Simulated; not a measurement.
H₂Be, charge +1, doublet, at a GFN2-xTB geometry (such geometries of metal compounds can be far from the true shape) (a state made from the parent by changing its charge; the spin is typed, not shown lowest); BLYP/STO-3G.

A correct input:

The program was given this input:
Input:
```yaml
crystal:
  periodic: [false, false, false]
  atoms:
    - {symbol: Be, position_ang: [0.00000000, 0.00000000, 0.00000000]}
    - {symbol: H, position_ang: [0.00000000, 0.00000000, 1.36263112]}
    - {symbol: H, position_ang: [-0.00000000, -0.00000000, -1.36263112]}
basis:
  gaussian:
    orbitals: STO-3G
hamiltonian:
  xc: blyp
total_charge: 1
magnetization: {spin_polarized: true, initial_magnetization: 1}
```

It converges to -15.26845 Eh.

Edit:
```diff
   atoms:
-    - {symbol: Be, position_ang: [0.00000000, 0.00000000, 0.00000000]}
+    - {symbol: Be, position: [0.00000000, 0.00000000, 0.00000000]}
```

### Question
What does the program do after this edit?

### Answer
position was typed without its unit. The program stops before any SCF cycle: `Error: invalid value for 'crystal.atoms': an atom of a molecule in open space has symbol and position_ang alone`.

Edit:
Input:
```diff
   gaussian:
-    orbitals: STO-3G
+    orbitals_basis: STO-3G
 hamiltonian:
```

### Question
What does the program do after this edit?

### Answer
A key is misspelt. The program stops before any SCF cycle: `Error: YAML parse error: error: line 9 column 5: unknown field 'orbitals_basis', expected one of orbitals, fitting, final_grid, nuclear_model, ghost_atoms, point_charges, symmetry_tolerance_ang, pivot_positions_ang, initial_orbitals, maximum_overlap, occupatio`.

Edit:
```diff
   xc: blyp
-total_charge: 1
+total_charge: 2
 magnetization: {spin_polarized: true, initial_magnetization: 1}
```

### Question
Predict the outcome of the edited job.

### Answer
The charge was typed as 2. The program stops before any SCF cycle: `Error: a molecule whose nuclei and cores have a total charge of 6 cannot have a net charge of 2 together with 1 unpaired electrons`.

Edit:
```diff
 crystal:
-  periodic: [false, false, false]
+  periodic: [true, true, true]
   atoms:
```

### Question
What does the program do after this edit?

### Answer
periodic was left true beside a Gaussian basis. The program stops before any SCF cycle: `Error: YAML parse error: error: line 2 column 3: crystal: missing field 'lattice' (a structure is typed as 'lattice' and 'atoms', a molecule's as 'atoms' in Å alone, or read from a run's directory, 'checkpoint')`.
